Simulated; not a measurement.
Input:

Input:
```yaml
crystal:
  periodic: [false, false, false]
  atoms:
    - {symbol: Li, position_ang: [0.00000000, -0.00000000, -0.00000000]}
    - {symbol: O, position_ang: [1.62138258, -0.35168834, -1.00715291]}
    - {symbol: H, position_ang: [1.84200744, 0.04420976, -1.85788492]}
    - {symbol: H, position_ang: [2.38671291, -0.87454611, -0.74322500]}
    - {symbol: O, position_ang: [0.50523714, 0.34040707, 1.84276466]}
    - {symbol: H, position_ang: [1.25028902, 0.85525258, 2.17231057]}
    - {symbol: H, position_ang: [0.08407371, -0.05442721, 2.61469914]}
    - {symbol: O, position_ang: [-0.92972264, 1.53596501, -0.73712308]}
    - {symbol: H, position_ang: [-1.49500445, 1.57421502, -1.51671408]}
    - {symbol: H, position_ang: [-0.97003550, 2.40790793, -0.32816586]}
    - {symbol: O, position_ang: [-1.19689708, -1.52468374, -0.09848867]}
    - {symbol: H, position_ang: [-2.14199749, -1.55492149, 0.08762851]}
    - {symbol: H, position_ang: [-0.95604565, -2.39769047, -0.42864836]}
basis:
  gaussian:
    orbitals: def2-SVPD
total_charge: 1
magnetization: {spin_polarized: false}
correlation: {method: ccsd_t, electrons: outside_noble_gas}
output: {forces: true}
```

Question: Which total energy does the run end on?

Answer: -312.20964 Eh (CCSD(T)/def2-SVPD). The basis has 168 functions. The run takes around 22 core-minutes (rough).

It need not be the lowest isomer of its formula.
